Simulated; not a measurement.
Results of a calculation; reference values are marked as such.
All-electron atom: Pb III in [Kr] 4d10 4f14 5s2 5p5.75 5d10 6s2 6p0.25 (fractional occupations, a model configuration). Code: a radial shooting solver on a logarithmic mesh with Libxc functionals. Model: Dirac Kohn-Sham, PBEsol, spin-unpolarised, spherical densities, finite nucleus; open shells fill j = l - 1/2 first; Fermi nuclear charge, rms radius 5.5012 fm.

Normalised radial functions P(r) = r R(r) (large component), r in bohr:

| r | 5p3/2 | 6p1/2 | 6p3/2 |
|---|---|---|---|
| 0.0006126 | 0.0007 | 0.0024 | 0.0002 |
| 0.0008436 | 0.0013 | 0.0033 | 0.0004 |
| 0.001162 | 0.0023 | 0.0046 | 0.0007 |
| 0.0016 | 0.0041 | 0.0064 | 0.0013 |
| 0.002186 | 0.0073 | 0.0089 | 0.0024 |
| 0.00301 | 0.0130 | 0.0128 | 0.0042 |
| 0.004145 | 0.0228 | 0.0185 | 0.0074 |
| 0.005709 | 0.0392 | 0.0269 | 0.0127 |
| 0.007861 | 0.0659 | 0.0390 | 0.0214 |
| 0.01083 | 0.1068 | 0.0554 | 0.0347 |
| 0.01479 | 0.1628 | 0.0753 | 0.0528 |
| 0.02037 | 0.2328 | 0.0964 | 0.0755 |
| 0.02805 | 0.2973 | 0.1094 | 0.0964 |
| 0.03863 | 0.3138 | 0.0985 | 0.1017 |
| 0.0532 | 0.2211 | 0.0463 | 0.0714 |
| 0.07326 | -0.0173 | -0.0477 | -0.0062 |
| 0.1001 | -0.3141 | -0.1368 | -0.1023 |
| 0.1378 | -0.4396 | -0.1357 | -0.1418 |
| 0.1898 | -0.1355 | 0.0130 | -0.0407 |
| 0.2614 | 0.4388 | 0.1951 | 0.1452 |
| 0.36 | 0.6237 | 0.1696 | 0.1943 |
| 0.4957 | 0.0126 | -0.1125 | -0.0217 |
| 0.6826 | -0.8689 | -0.3422 | -0.2906 |
| 0.9326 | -1.1807 | -0.2044 | -0.2732 |
| 1.284 | -0.8269 | 0.2423 | 0.0873 |
| 1.769 | -0.3365 | 0.6354 | 0.5111 |
| 2.436 | -0.0769 | 0.7069 | 0.6897 |
| 3.354 | -0.0086 | 0.4801 | 0.5438 |
| 4.619 | -0.0004 | 0.1993 | 0.2636 |
| 6.311 | 0.0000 | 0.0464 | 0.0731 |
| 8.69 | 0.0000 | 0.0046 | 0.0091 |
| 11.97 | 0.0000 | 0.0002 | 0.0004 |

5p3/2: eigenvalue -98.268 eV, 3 radial nodes at r = 0.0719, 0.205, 0.498 bohr, <r> = 1.00 bohr, 90 % of the charge inside 1.45 bohr. 6p1/2: eigenvalue -19.348 eV, 4 radial nodes at r = 0.0631, 0.186, 0.444, 1.09 bohr, <r> = 2.54 bohr, 90 % of the charge inside 3.71 bohr. 6p3/2 (empty): eigenvalue -16.962 eV, 4 radial nodes at r = 0.0718, 0.204, 0.484, 1.21 bohr, <r> = 2.81 bohr, 90 % of the charge inside 4.09 bohr.

The run behind this needed 0.21 s of wall time on one thread (processor not recorded).
